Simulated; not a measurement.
A set of 12 reactions (ligand exchange), with CCSD(T)/CBS values in kJ/mol:

```tsv
reaction	ΔE
`C=N[SiH2][SiH2]O` + HBr → `C=N[SiH2]Br` + `O[SiH3]`	-105.2
`O[SiH](O)N[SiH](O)Cl` + H–F → `O[SiH](O)F` + `N[SiH](O)Cl`	-74.9
`CC1=C[SiH]1[AlH2]` + `C/C=C/N` → `C/C=C\[NH][AlH2]` + `CC1=C[SiH2]1`	-97.0
`[CH3][AlH2]` + `C[SiH](N)Cl` → `C[SiH](Cl)[NH][AlH2]` + CH₄	-116.1
`C[SiH](Cl)[GeH3]` + `OC#C[SiH3]` → `[SiH3]C#C[O][GeH3]` + `C[SiH2]Cl`	-26.4
`BOC(B)O` + H₂Se → `B[SeH]` + `BC(O)O`	26.2
`[SiH3]Br` + `[NH2][InH][OH]` → `[OH][InH][NH][SiH3]` + HBr	30.5
`C=C(C)[SiH3]` + `[CH3][AlH][SiH2]S` → `[CH3][AlH][SiH2]S[SiH3]` + `C=CC`	-84.1
`[SiH3]NBS` + `C=NC=N` → `C=N/C=N/[SiH3]` + `NBS`	5.8
`C[SiH](Cl)N=C=O` + `[NH2][AlH2]` → `C[SiH](Cl)[NH][AlH2]` + `N=C=O`	28.2
`[SiH3][GeH]1[CH2][Se]1` + `C[O][Mg][OH]` → `C[O][Mg][O][SiH3]` + `[CH2]1[GeH2][Se]1`	-94.1
`CC(C)[NH][Ge]([Cl])([Cl])[Cl]` + H–F → `[F][Ge]([Cl])([Cl])[Cl]` + `CC(C)N`	-18.8
```

Isolated molecules relaxed with PBE0-D4/def2-TZVP; ΔE leaves out vibrations. CCSD(T)/CBS adds triple-zeta CCSD(T) − MP2 to the extrapolated MP2 energy (def2 sets, frozen cores). This one scheme is used for every species. Double bonds are as drawn, so ΔE can hold a change between cis and trans. Functionals use def2-TZVPP. B3LYP here is the variant with VWN-RPA as its local correlation; programs differ in this. Elements past krypton have def2 core potentials. For Br, Ge, In, Mg, Se outer-core shells are correlated without core-valence functions, which leaves a few kJ/mol of doubt a bond. Scalar relativity is left out up to krypton. One conformer a species, not always the lowest. Close contacts that the SMILES don't draw, and that count in the energies: B···O 1.72 Å in `BOC(B)O`; O···B 1.66 Å in `BC(O)O`; H···Al 1.98 Å in `[CH3][AlH][SiH2]S[SiH3]`.

**Question.** Give the mean, mean absolute and largest difference (level minus CCSD(T)/CBS, kJ/mol) for: r2SCAN-D4, PBE0-D4, ωB97X-V, B2PLYP, PBE, B3LYP, HF/def2-TZVPP, CCSD/def2-TZVPP, HF/def2-QZVPP, MP2/def2-QZVPP, SCS-MP2/def2-QZVPP, HF/CBS(def2), MP2/CBS(def2), CCSD/CBS(def2). (Estimate.)

**Answer.** Computed: 
| level | mean | mean absolute | largest |
| --- | --- | --- | --- |
| r2SCAN-D4 | -1.2 | 5.2 | -17.0 |
| PBE0-D4 | 3.9 | 7.8 | 15.5 |
| ωB97X-V | -0.4 | 4.2 | -14.3 |
| B2PLYP | -2.7 | 5.7 | -18.4 |
| PBE | 3.7 | 11.6 | -21.7 |
| B3LYP | -1.6 | 8.4 | -28.7 |
| HF/def2-TZVPP | -7.0 | 17.5 | -32.7 |
| CCSD/def2-TZVPP | -1.2 | 3.9 | -7.8 |
| HF/def2-QZVPP | -7.9 | 18.6 | -35.1 |
| MP2/def2-QZVPP | -2.6 | 4.0 | -9.8 |
| SCS-MP2/def2-QZVPP | -4.0 | 5.9 | -14.3 |
| HF/CBS(def2) | -8.1 | 18.8 | -35.4 |
| MP2/CBS(def2) | -2.0 | 4.4 | -11.5 |
| CCSD/CBS(def2) | -0.5 | 2.5 | -4.4 |

The largest T1 diagnostic in the set is 0.018, for `N=C=O` (customary mark 0.02).

CCSD(T)/CBS is a level of theory with its own doubt, and the functionals carry their triple-zeta basis error, so these figures describe this set and don't rank the functionals.

Wall times of runs on species here (2 to 16 atoms): PBE0-D4/def2-TZVPP single point (45 runs), 0.15 to 7.5 s each on 2 to 5 threads, plus one NVIDIA H100 GPU for 2 of the runs; wB97X-V/def2-TZVPP single point (45 runs), 0.4 to 19 s each on 2 to 5 threads, plus one NVIDIA H100 GPU for 2 of the runs; PBE0-D4/def2-TZVP relaxation (45 runs), 0.76 to 94 s each on 2 to 5 threads, plus one NVIDIA H100 GPU for 3 of the runs; PBE0-D4/def2-TZVP vibrational analysis (38 runs), 1.2 s to 6.7 min each on 2 to 5 threads, plus one NVIDIA H100 GPU for 2 of the runs. They ran on various AMD EPYC, Arm Neoverse and Intel Xeon processors (where recorded). Some hosts and some GPUs were shared, so the times are rough. The program was a development build.
